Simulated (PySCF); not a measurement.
Cl4MoO, triplet, at a GFN2-xTB geometry (far from the true shape of MoOCl4: two of the Cl atoms, the first and last listed, have drawn together into a pair like Cl2⁻, which carries about one unpaired electron, with the other on Mo) (an excited spin state: normal MoOCl4 holds Mo(VI), d0, whose ground state is a closed-shell singlet) (all electrons, no relativity).

The PySCF input:
```python
from pyscf import gto, scf, dft

mol = gto.M(
    atom='''
Mo    0.487499   -0.177098    0.150709
O     1.381274   -0.749114    1.389418
Cl   -1.658150   -0.203518   -1.226959
Cl    0.061114    2.017578    0.560742
Cl    1.493793   -0.555925   -1.724868
Cl   -1.751176   -0.468074    1.364902
''',
    basis='3-21g',
    charge=0,
    spin=2,
    verbose=4,
)

mf = dft.UKS(mol)
mf.xc = 'm06l'
mf.kernel()
mf.analyze()
```

Question: What HOMO energy does M06L/3-21G (PySCF) give?

Answer: -7.00 eV

Question: What total energy does M06L/3-21G give?

Answer: -5865.4734 Eh

Question: What is the computed <S^2> (M06L/3-21G)?

Answer: 2.008

Question: What is the computed number of basis functions (M06L/3-21G)?

Answer: 97

Question: What nuclear repulsion energy does M06L/3-21G give?

Answer: 1107.4248 Eh

These values belong to the state on which the SCF converged, which isn't shown to be the lowest.
